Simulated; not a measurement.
The numbers below are computed, except where a source is named.
The rutherfordium ion Rf19+, configuration [Xe] 4f14 5d10 5f(5/2: 6, 7/2: 0) 6s1 (not the ground configuration). Code: a radial shooting solver on a logarithmic mesh with Libxc functionals. Model: Dirac Kohn-Sham, relativistic LDA (MacDonald-Vosko exchange, VWN5 correlation), spin-unpolarised, spherical densities, finite nucleus; Fermi nuclear charge, rms radius 5.95 fm (estimated from 0.836 A^(1/3) + 0.57 fm).

Unscreened Slater integrals over Kohn-Sham orbitals (hartree). Large and small components are both included. Empty in this configuration: 5f7/2.

integral           value
F0(5f5/2,5f5/2)   1.2041
F2(5f5/2,5f5/2)  0.62588
F4(5f5/2,5f5/2)  0.42329
F0(5f5/2,6s1/2)   1.0141
G3(5f5/2,6s1/2)  0.24599
F0(5f5/2,5d5/2)   1.2691
F2(5f5/2,5d5/2)  0.65773
F4(5f5/2,5d5/2)  0.44554
G1(5f5/2,5d5/2)  0.81665
G3(5f5/2,5d5/2)  0.51992
G5(5f5/2,5d5/2)  0.37738
F0(5f5/2,5d3/2)   1.2868
F2(5f5/2,5d3/2)  0.66111
G1(5f5/2,5d3/2)  0.81929
G3(5f5/2,5d3/2)  0.51942
F0(5f5/2,5f7/2)   1.1956
F2(5f5/2,5f7/2)  0.62182
F4(5f5/2,5f7/2)  0.42058
G2(5f5/2,5f7/2)  0.62020
G4(5f5/2,5f7/2)  0.41965
G6(5f5/2,5f7/2)  0.31445
F0(6s1/2,6s1/2)  0.91564
F0(6s1/2,5d5/2)   1.0471
G2(6s1/2,5d5/2)  0.19594
F0(6s1/2,5d3/2)   1.0554
G2(6s1/2,5d3/2)  0.17490
F0(6s1/2,5f7/2)   1.0099
G3(6s1/2,5f7/2)  0.25342
F0(5d5/2,5d5/2)   1.3490
F2(5d5/2,5d5/2)  0.71495
F4(5d5/2,5d5/2)  0.49202
F0(5d5/2,5d3/2)   1.3708
F2(5d5/2,5d3/2)  0.72461
G2(5d5/2,5d3/2)  0.72080
G4(5d5/2,5d3/2)  0.49622
F0(5d5/2,5f7/2)   1.2590
F2(5d5/2,5f7/2)  0.65106
F4(5d5/2,5f7/2)  0.44047
G1(5d5/2,5f7/2)  0.80846
G3(5d5/2,5f7/2)  0.51407
G5(5d5/2,5f7/2)  0.37305
F0(5d3/2,5d3/2)   1.3943
F2(5d3/2,5d3/2)  0.73728
F0(5d3/2,5f7/2)   1.2761
F2(5d3/2,5f7/2)  0.65343
G3(5d3/2,5f7/2)  0.51028
G5(5d3/2,5f7/2)  0.36997
F0(5f7/2,5f7/2)   1.1875
F2(5f7/2,5f7/2)  0.61816
F4(5f7/2,5f7/2)  0.41826
F6(5f7/2,5f7/2)  0.31343

Time and hardware: the calculation behind this needed 0.36 s of wall time on one thread (processor not recorded).
